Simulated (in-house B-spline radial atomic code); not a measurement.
Radial electron density of Fm⁸⁺, [Rn] 5f6. Method: scalar-relativistic (X2C) PW91, spin-polarised, spherical fractional occupations, Fermi nucleus of rms radius 5.88517 fm. Calculated with a radial B-spline atomic code at the basis-set limit.

One-electron X2C: radii and densities carry no picture-change correction, so inner-shell <1/r> comes out high (for 1s by about 2 % at Z = 33, 5 % at 54, 10 % at 75, 30 % at 118) and <r> low.

Columns: r (bohr), 4πr²n(r) (electrons per bohr), bar.

```
  0.0002    10.91 ##
0.000248    14.06 ###
0.000307    17.91 ####
0.000381    22.69 #####
0.000472    28.48 ######
0.000584    35.47 ########
0.000724    43.95 ##########
0.000898    54.04 ############
 0.00111    65.65 ##############
 0.00138    79.29 #################
 0.00171    94.24 #####################
 0.00212    110.3 ########################
 0.00262    126.3 ############################
 0.00325    141.5 ###############################
 0.00403      154 ##################################
 0.00499    161.7 ###################################
 0.00618    163.2 ####################################
 0.00766    157.8 ##################################
  0.0095    146.9 ################################
  0.0118    134.8 #############################
  0.0146    128.6 ############################
  0.0181    134.9 #############################
  0.0224    155.6 ##################################
  0.0278    183.5 ########################################
  0.0344    201.3 ############################################
  0.0426    195.8 ###########################################
  0.0528    172.2 ######################################
  0.0654    157.9 ###################################
  0.0811    173.2 ######################################
   0.101    196.2 ###########################################
   0.125    182.4 ########################################
   0.154    141.4 ###############################
   0.191    126.1 ############################
   0.237    144.4 ################################
   0.294      136 ##############################
   0.364    89.75 ####################
   0.451    57.19 #############
   0.559    51.56 ###########
   0.693    44.29 ##########
   0.858    30.33 #######
    1.06    20.16 ####
    1.32    12.78 ###
    1.63    6.177 #
    2.02    1.812 
    2.51    0.284 
    3.11  0.02177 
    3.85 0.0006072 
    4.77 7.872e-06
```

On this grid the curve has 4 maxima, near 0.00618, 0.0344, 0.101, 0.237 bohr.

The 6p down radial function P(r) = rR(r), positive near the nucleus:

| r (bohr) | P |
| --- | --- |
| 0.000307 | 0.001304 |
| 0.000472 | 0.002254 |
| 0.000724 | 0.00391 |
| 0.00111 | 0.006861 |
| 0.00171 | 0.01226 |
| 0.00262 | 0.0219 |
| 0.00403 | 0.03916 |
| 0.00618 | 0.06836 |
| 0.0095 | 0.1142 |
| 0.0146 | 0.1737 |
| 0.0224 | 0.2207 |
| 0.0344 | 0.188 |
| 0.0654 | -0.1388 |
| 0.101 | -0.2919 |
| 0.154 | 0.03394 |
| 0.237 | 0.4068 |
| 0.364 | -0.1371 |
| 0.559 | -0.5579 |
| 0.858 | 0.4125 |
| 1.32 | 1.047 |
| 2.02 | 0.4976 |
| 3.11 | 0.05944 |
| 4.77 | 0.001177 |

The run behind this took 0.33 s of wall time on one thread (processor not recorded).
